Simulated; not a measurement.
Consider the ligand exchange at the Si–C bond: `O[SiH2]/C=C\[SiH2]O` + `C[SeH]` → `C[Se][SiH2]O` + `C=C[SiH2]O`.

Computed with an electronic-structure code on PBE0-D4/def2-TZVP structures; ΔE is electronic, products minus reactants. CCSD(T)/CBS adds triple-zeta CCSD(T) − MP2 to the extrapolated MP2 energy (def2 sets, frozen cores). DFT in def2-TZVPP. B3LYP here is the variant with VWN-RPA as its local correlation; programs differ in this. For Se outer-core shells are correlated without core-valence functions, which leaves a few kJ/mol of doubt a bond. Scalar relativity is left out up to krypton. One conformer a species, not always the lowest.

**Question.** Is it downhill or uphill in electronic energy at CCSD(T)/CBS, and by how much? (Best estimate.)

**Answer.** The program gave: Downhill: ΔE = -13.9 kcal/mol.

**Question.** What do these levels give: B3LYP-D4, PBE, HF/def2-TZVPP, MP2/def2-TZVPP, CCSD/def2-TZVPP, MP2/def2-QZVPP? (Estimate.)

**Answer.** The calculation gave: B3LYP-D4 -12.0, PBE -13.4, HF/def2-TZVPP -15.6, MP2/def2-TZVPP -13.7, CCSD/def2-TZVPP -13.0, MP2/def2-QZVPP -14.5 kcal/mol.

Largest T1 diagnostic among the species: 0.012.

In def2-TZVPP, CCSD(T) changes the Hartree–Fock value by +3.0 kcal/mol (the triples alone add +0.5 kcal/mol) and MP2 changes it by +1.9 kcal/mol. The D4 term adds +1.3 kcal/mol with B3LYP and +0.8 kcal/mol with PBE0; it sums over pairs of atoms, weighted by their polarisabilities, and B3LYP, whose exchange is more repulsive, gets the larger term.

Wall times of runs on species here (6 to 14 atoms): PBE0-D4/def2-TZVPP single point (4 runs), 1.5 to 51 s each on 2 to 4 threads, plus one NVIDIA H100 GPU for one of the runs; PBE0-D4/def2-TZVP vibrational analysis (2 runs), 43 s to 4 min each on 2 threads. They ran on AMD EPYC 7R13 or Arm Neoverse V2 (where recorded). Some hosts and some GPUs were shared with other jobs. The program was a development build.
